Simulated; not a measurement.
The numbers below are computed, except where a source is named.
Problem. Isoelectronic series with 16 electrons, each ion in its NIST ground configuration. Level of theory: Dirac Kohn-Sham, BLYP, spin-unpolarised, spherical densities, finite nucleus; open shells fill j = l - 1/2 first; Fermi nuclear charge, rms radius of each element as measured or else 0.836 A^(1/3) + 0.57 fm (a radial shooting solver on a logarithmic mesh with Libxc functionals). Total energies (hartree) and orbital eigenvalues (hartree):

| ion | configuration | E (hartree) | 3p3/2 | 3p1/2 |
|---|---|---|---|---|
| Ac73+ | [Ne] 3s2 3p4 | -19110.3202 | -338.9141 | -371.5672 |
| Th74+ | [Ne] 3s2 3p4 | -19616.3389 | -348.0160 | -382.5527 |
| U76+ | [Ne] 3s2 3p4 | -20657.3085 | -366.6092 | -405.2030 |
| Np77+ | [Ne] 3s2 3p4 | -21193.1367 | -376.1014 | -416.8789 |
| Pu78+ | [Ne] 3s2 3p4 | -21737.7128 | -385.7256 | -428.7932 |
| Am79+ | [Ne] 3s2 3p4 | -22293.2658 | -395.4812 | -440.9549 |
| Cm80+ | [Ne] 3s2 3p4 | -22859.9961 | -405.3688 | -453.3706 |

Estimate the row of Pa75+ ([Ne] 3s2 3p4).

Solution. E (hartree) -20132.5149; 3p3/2 -357.2472; 3p1/2 -393.7638.

Timing: 8 timed runs behind this needed 0.06 s of wall time each, on one thread (processor not recorded).
